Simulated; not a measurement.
fac-Mo(C2H4)3(CO)3 (C9H12MoO3), relaxed as a singlet with RKS PBE-D4/def2-SVP, starting from the GFN2-xTB geometry. Force threshold 0.03 eV/Å.

In the def2 sets Mo takes a core potential; there is no spin–orbit coupling.

Start:

Cartesian coordinates in Å:
```
Mo -0.2637 0.4383 -0.0296
C -0.9633 -1.8248 -0.0595
C -1.7490 -1.2227 0.8815
H -1.3885 -2.0517 -1.0317
H -0.1676 -2.4892 0.2582
H -1.5639 -1.3876 1.9369
H -2.7687 -0.9439 0.6379
C 0.4714 2.1894 -0.4132
O 0.8429 3.2566 -0.5829
C 1.4371 -0.4713 -1.4035
C 0.4354 -0.1209 -2.2636
H 2.3191 0.1577 -1.3411
H 1.6063 -1.5195 -1.1838
H -0.2007 -0.8810 -2.7030
H 0.5127 0.7946 -2.8408
C -1.3163 1.2380 1.3864
O -1.9945 1.7403 2.1567
C 1.1658 -0.4287 1.6478
C 1.6162 0.8403 1.4191
H 0.5847 -0.6265 2.5424
H 1.7416 -1.2709 1.2808
H 2.5270 1.0049 0.8550
H 1.3576 1.6388 2.1065
C -1.7086 0.8171 -1.2631
O -2.5328 1.1228 -1.9933
```

| step | energy (eV) | largest force component (eV/Å) | SCF passes |
| --- | --- | --- | --- |
| 1 | -17497.5641 | 2.822 | 26 |
| 2 | -17497.9632 | 0.513 | 29 |
| 3 | -17497.9729 | 0.220 | 22 |
| 4 | -17498.0060 | 0.040 | 22 |
| 5 | -17498.0062 | 0.079 | 22 |
| 6 | -17498.0119 | 0.049 | 23 |
| 7 | -17498.0135 | 0.011 | 22 |

Force components are those of the run's own axes.

End:

Cartesian coordinates in Å:
```
Mo -0.2648 0.4401 -0.0302
C -0.9710 -1.8686 -0.1080
C -1.7748 -1.2933 0.8693
H -1.3675 -2.0300 -1.1222
H -0.0984 -2.4769 0.1736
H -1.5479 -1.4151 1.9394
H -2.8033 -0.9744 0.6403
C 0.4469 2.2366 -0.4893
O 0.8204 3.3072 -0.7646
C 1.5036 -0.4662 -1.4030
C 0.4963 -0.1430 -2.3047
H 2.3638 0.2084 -1.2731
H 1.6520 -1.5080 -1.0813
H -0.1841 -0.9123 -2.7002
H 0.5330 0.7938 -2.8819
C -1.2951 1.3180 1.4234
O -1.9023 1.8729 2.2508
C 1.1543 -0.4661 1.7014
C 1.6535 0.8118 1.4782
H 0.4960 -0.6576 2.5626
H 1.6573 -1.3451 1.2710
H 2.5454 0.9752 0.8543
H 1.3839 1.6482 2.1413
C -1.7947 0.8365 -1.2332
O -2.7026 1.1079 -1.9140
```

By distances, no bond broke or formed. The bond that changes most is Mo1–C11, from 2.41 to 2.47 Å (atoms count from 1).

No frequencies were taken in this run, so the end may be a saddle point.

It took 3.9 min on 4 threads of Intel Xeon on a shared host.
